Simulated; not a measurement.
`O=C(O)C[SiH3]` + H₂Se → `[SiH3]C[SeH]` + `O=CO`  (substitution at a C–C bond)

Calculated with an electronic-structure code (gas phase, PBE0-D4/def2-TZVP geometries, no zero-point term in ΔE). CCSD(T)/CBS adds triple-zeta CCSD(T) − MP2 to the extrapolated MP2 energy (def2 sets, frozen cores). This one scheme is used for every species. Functionals use def2-TZVPP. B3LYP here is the variant with VWN-RPA as its local correlation; programs differ in this. For Se outer-core shells are correlated without core-valence functions, which leaves a few kJ/mol of doubt a bond. Scalar relativity is left out up to krypton. Each species was taken in one conformer, which may not be the lowest.

| level | ΔE (kJ/mol) |
| --- | --- |
| PBE | 28.6 |
| PBE0 | 32.7 |
| B3LYP | 31.0 |
| MP2/CBS(def2) | 25.8 |

(1) What does CCSD(T)/CBS give? (Estimate.)

Largest T1 diagnostic among the species: 0.016.

Answers

(1) The program gave: +30.2 kJ/mol. The listed levels differ from it by -1.6, 2.5, 0.8, -4.4 kJ/mol.

From PBE to PBE0 (25 % exact exchange), in def2-TZVPP and without D4, ΔE moves by +4.1 kJ/mol. In def2-TZVPP, CCSD(T) changes the Hartree–Fock value by −7.3 kJ/mol (the triples alone add −1.5 kJ/mol) and MP2 changes it by −11.8 kJ/mol.

CCSD(T)/CBS has its own doubt, a few kJ/mol and more with outer-core shells, so smaller differences from it don't rank the levels.

Wall-clock times of runs on species here (3 to 11 atoms): PBE0-D4/def2-TZVPP single point (4 runs), 0.56 to 3.9 s each on 2 to 4 threads; PBE0-D4/def2-TZVP vibrational analysis (3 runs), 4.5 s to 2.4 min each on 2 threads. They ran on various AMD EPYC, Arm Neoverse and Intel Xeon processors. The hosts were shared, and the program was a development build.
